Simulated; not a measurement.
One change: `N#CB(Cl)Cl` becomes `CCB(Cl)Cl`.

PBE0-D4/def2-TZVP geometries, multiplicity 1. Each molecule was computed in one conformer, which needn't be the lowest.

| property | `N#CB(Cl)Cl` |
| --- | --- |
| HOMO–LUMO gap (B3LYP/def2-TZVPP) / eV | 6.25 |
| LUMO energy (PBE/def2-TZVPP) / eV | -3.95 |
| HOMO energy (PBE0/def2-TZVPP) / eV | -9.80 |
| LUMO energy (ωB97M-V/def2-TZVPP) / eV | -0.94 |
| zero-point energy (PBE0-D4/def2-TZVP) / kJ/mol | 39.4 |
| LUMO energy (B3LYP/def2-TZVPP) / eV | -3.25 |

Question: What does the change do to each property? (An estimate is asked.)

Answer: The calculation gave: 
| property | `CCB(Cl)Cl` | shift |
| --- | --- | --- |
| HOMO–LUMO gap (B3LYP/def2-TZVPP) / eV | 7.26 | 1.01 |
| LUMO energy (PBE/def2-TZVPP) / eV | -2.13 | 1.82 |
| HOMO energy (PBE0/def2-TZVPP) / eV | -8.87 | 0.93 |
| LUMO energy (ωB97M-V/def2-TZVPP) / eV | 0.93 | 1.87 |
| zero-point energy (PBE0-D4/def2-TZVP) / kJ/mol | 188.8 | 149.4 |
| LUMO energy (B3LYP/def2-TZVPP) / eV | -1.36 | 1.89 |

With PBE0 the HOMO rises by 0.93 eV and the LUMO rises by 1.92 eV, so the gap widens by about 0.99 eV. PBE moves the HOMO by 0.89 eV and ωB97M-V by 0.92 eV. The zero-point energy changes by 149.4 kJ/mol with +15 modes.

B3LYP here is the variant with VWN-RPA as its local correlation; programs differ in this.

Positive LUMOs are unbound, so they and the gaps depend on the basis.

Wall times of runs on species here (5 to 10 atoms): PBE0-D4/def2-TZVPP single point (2 runs), 2.1 to 3.2 s each; B97M-V/def2-TZVPP single point (2 runs), 5 to 8.5 s each; PBE0-D4/def2-TZVP relaxation (2 runs), 22 to 32 s each; PBE0-D4/def2-TZVP vibrational analysis (2 runs), 79 s to 2.4 min each. They ran on 2 to 4 threads of AMD EPYC 7R13 or Arm Neoverse V1. The hosts were shared, and the program was a development build.
